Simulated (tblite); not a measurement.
A structure optimised at GFN2-xTB (Å):
```
atom  x, y, z in Å
C1    -1.973    1.484    0.665
C2    -1.385    0.617   -0.147
C3     0.037    0.703   -0.586
Si4    1.021   -0.773    0.110
O5     0.389   -2.183   -0.397
N6     2.630   -0.744   -0.513
Si7    3.766    0.558   -0.541
O8    -1.977   -0.512   -0.669
C9    -3.318   -0.769   -0.334
H10   -1.424    2.335    1.023
H11   -2.990    1.399    1.000
H12    0.074    0.665   -1.675
H13    0.463    1.650   -0.270
H14    0.999   -0.738    1.577
H15   -0.539   -2.170   -0.628
H16    2.983   -1.655   -0.750
H17    3.322    1.580   -1.496
H18    3.873    1.163    0.790
H19    5.038   -0.031   -0.961
H20   -3.589   -1.687   -0.854
H21   -3.438   -0.912    0.745
H22   -3.973    0.042   -0.665
```

Neutral, closed shell.

Task: Which heavy atoms are bonded, and with what formal order?

Result: C1–C2 1.33 Å (double); C2–C3 1.49 Å (single); C3–Si4 1.91 Å (single); Si4–O5 1.63 Å (single); Si4–N6 1.73 Å (single); N6–Si7 1.73 Å (single); C2–O8 1.38 Å (single); O8–C9 1.41 Å (single). Bonds to hydrogen (Å): C1–H10 1.07; C1–H11 1.07; C3–H12 1.09; C3–H13 1.09; Si4–H14 1.47; O5–H15 0.96; N6–H16 1.01; Si7–H17 1.47; Si7–H18 1.47; Si7–H19 1.46; C9–H20 1.09; C9–H21 1.09; C9–H22 1.09.

Task: Write the SMILES.

Result: `C=C(C[Si@@H](O)N[SiH3])OC`, C4H13NO2Si2. Among its features: C=C double bond, ether, Si–H bond and C–Si bond.

Task: Name the point group.

Result: C1 (no symmetry element, even within 0.4 Å).

Task: Classify the heavy atoms.

Result: C1: terminal =CH2 carbon; C2: vinylic carbon bearing oxygen; C3: sp3 carbon bound to silicon; Si4: oxygen-bound silicon; O5: silanol oxygen; N6: nitrogen bridging silicon atoms; Si7: SiH3 silicon; O8: ether oxygen; C9: methoxy carbon.

Task: What is the arrangement about Si7?

Result: It has 4 neighbours (N6, H17, H18, H19) and is distorted tetrahedral (angles from 105.9° to 111.3°).

Task: What is the arrangement about O5?

Result: It has 2 neighbours (Si4, H15) and is bent (angle 116.1°).

All values are computed, not measured.

The GFN2-xTB geometry optimisation behind this (22 atoms in its input) took 1.3 s on one thread of AMD EPYC 7R43, with a peak memory of 0.18 GiB. The host was shared with other jobs.
